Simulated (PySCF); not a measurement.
Isomers of C6H6F4O, one GFN2-xTB conformer each. Single-point energies are computed at PBE0/pcSseg-1 (PySCF, gas phase, no added dispersion term), electronic only.

```json
{"SMILES": "FC(F)=C(F)[C@]1(F)CCOC1", "GFN2-xTB relative energy (kJ/mol)": "78.4"}
{"SMILES": "C[C@@]1(C(=O)F)C[C@H]1C(F)(F)F", "GFN2-xTB relative energy (kJ/mol)": "0.0"}
{"SMILES": "FC(F)(F)CO[C@@]1(F)[C@@H]2C[C@@H]21", "GFN2-xTB relative energy (kJ/mol)": "166.8"}
{"SMILES": "CC/C=C(/C(=O)F)C(F)(F)F", "GFN2-xTB relative energy (kJ/mol)": "37.6"}
{"SMILES": "FC1=CCO[C@H]1CC(F)(F)F", "GFN2-xTB relative energy (kJ/mol)": "20.9"}
```

Conformers: `[F:1][C:2]([F:3])=[C:4]([F:5])[C@:6]1([F:7])[CH2:8][CH2:9][O:10][CH2:11]1` with C2–C4–C6–F7 0°, C4–C6–C8–C9 -141°, C6–C8–C9–O10 36°, C8–C9–O10–C11 -41°, C9–O10–C11–C6 28°; `[CH3:1][C@@:2]1([C:3](=[O:4])[F:5])[CH2:6][C@H:7]1[C:8]([F:9])([F:10])[F:11]` with C1–C2–C3–O4 -176°; `[F:1][C:2]([F:3])([F:4])[CH2:5][O:6][C@@:7]1([F:8])[C@@H:9]2[CH2:10][C@H:11]12` with C2–C5–O6–C7 -72°, C5–O6–C7–F8 -56°; `[CH3:1][CH2:2]/[CH:3]=[C:4](/[C:5](=[O:6])[F:7])[C:8]([F:9])([F:10])[F:11]` with C1–C2–C3–C4 173°, C3–C4–C5–O6 -7°; `[F:1][C:2]1=[CH:3][CH2:4][O:5][C@H:6]1[CH2:7][C:8]([F:9])([F:10])[F:11]` with O5–C6–C7–C8 -63°.

What does PBE0/pcSseg-1 give for the same structures?

```json
{"SMILES": "C[C@@]1(C(=O)F)C[C@H]1C(F)(F)F", "PBE0/pcSseg-1 E (Eh)": "-706.06718", "PBE0/pcSseg-1 (kJ/mol)": "0.0", "GFN2-xTB (kJ/mol)": "0.0", "point group": "C1"}
{"SMILES": "CC/C=C(/C(=O)F)C(F)(F)F", "PBE0/pcSseg-1 E (Eh)": "-706.05997", "PBE0/pcSseg-1 (kJ/mol)": "18.9", "GFN2-xTB (kJ/mol)": "37.6", "point group": "C1"}
{"SMILES": "FC1=CCO[C@H]1CC(F)(F)F", "PBE0/pcSseg-1 E (Eh)": "-706.03181", "PBE0/pcSseg-1 (kJ/mol)": "92.8", "GFN2-xTB (kJ/mol)": "20.9", "point group": "C1"}
{"SMILES": "FC(F)=C(F)[C@]1(F)CCOC1", "PBE0/pcSseg-1 E (Eh)": "-705.99194", "PBE0/pcSseg-1 (kJ/mol)": "197.5", "GFN2-xTB (kJ/mol)": "78.4", "point group": "C1"}
{"SMILES": "FC(F)(F)CO[C@@]1(F)[C@@H]2C[C@@H]21", "PBE0/pcSseg-1 E (Eh)": "-705.97871", "PBE0/pcSseg-1 (kJ/mol)": "232.3", "GFN2-xTB (kJ/mol)": "166.8", "point group": "C1"}
```

Both levels put the same isomer lowest; measured from each level's own lowest isomer, the values differ by up to 119.1 kJ/mol (FC(F)=C(F)[C@]1(F)CCOC1: 78.4 against 197.5). As drawn, the lowest has a C=O bond and a quaternary carbon, which the highest lacks.

Which frontier levels, dipoles and rotational constants go with these structures?

```tsv
SMILES	HOMO (eV, PBE0/pcSseg-1)	LUMO (eV)	dipole (D)	A, B, C (MHz)
C[C@@]1(C(=O)F)C[C@H]1C(F)(F)F	-9.26	-0.88	2.06	2097, 682.9, 638.3
CC/C=C(/C(=O)F)C(F)(F)F	-8.88	-2.42	4.19	1353, 887.4, 597.3
FC1=CCO[C@H]1CC(F)(F)F	-7.38	0.08	3.19	2006, 689.7, 582.6
FC(F)=C(F)[C@]1(F)CCOC1	-7.40	0.36	1.44	2190, 726.3, 629.3
FC(F)(F)CO[C@@]1(F)[C@@H]2C[C@@H]21	-8.10	1.66	1.10	2282, 733.0, 693.8
```

As an exercise, what shares would exp(−E/RT) give at 500 K from these electronic energies alone (no entropy, no degeneracies)?

RT = 4.157 kJ/mol: C[C@@]1(C(=O)F)C[C@H]1C(F)(F)F 99.0 %, CC/C=C(/C(=O)F)C(F)(F)F 1.0 %, FC1=CCO[C@H]1CC(F)(F)F under 0.1 %, FC(F)=C(F)[C@]1(F)CCOC1 under 0.1 %, FC(F)(F)CO[C@@]1(F)[C@@H]2C[C@@H]21 under 0.1 %.

Run times: 5 timed runs behind this (PBE0/pcSseg-1 NMR shielding; inputs of 17 atoms) took 50 to 85 s of wall time each (median 71 s), on one thread of Arm Neoverse N1 (where recorded). Some hosts were shared with other jobs, which can slow a run.
